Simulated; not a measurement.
Question: These are the eigenvalues of the occupied orbitals of an atom or ion with whole-number occupations (hartree). Calculated with a radial shooting solver on a logarithmic mesh with Libxc functionals: scalar-relativistic Kohn-Sham, LDA (Slater exchange, Perdew-Wang correlation), spin-unpolarised, spherical densities, finite nucleus; Fermi nuclear charge, rms radius of each element as measured or else 0.836 A^(1/3) + 0.57 fm.

1s: -5789.910
2s: -1138.380
2p: -897.6460
3s: -298.8153
3p: -233.7630
3d: -187.7341
4s: -81.90065
4p: -60.76719
4d: -43.23626
4f: -25.95848
5s: -19.94649
5p: -13.05619
5d: -6.92259
6s: -3.54305
6p: -1.92093
5f: -1.34251
7s: -0.75936

Which element is it, and in what charge state? The configuration may be excited.

Answer: Z = 104, rutherfordium, charge +2: Rf2+ in [Rn] 5f14 7s2. The list shows which subshells hold electrons but not how many an open one holds; the 1s level, -5789.9 hartree, gives Z - s = 107.6 by -(Z - s)^2/2, which with screening and relativity narrows Z to a few neighbours, and the depths of the outer levels then fix element, charge and occupations together.

Run time: the calculation behind this took 0.23 s on one thread (processor not recorded).
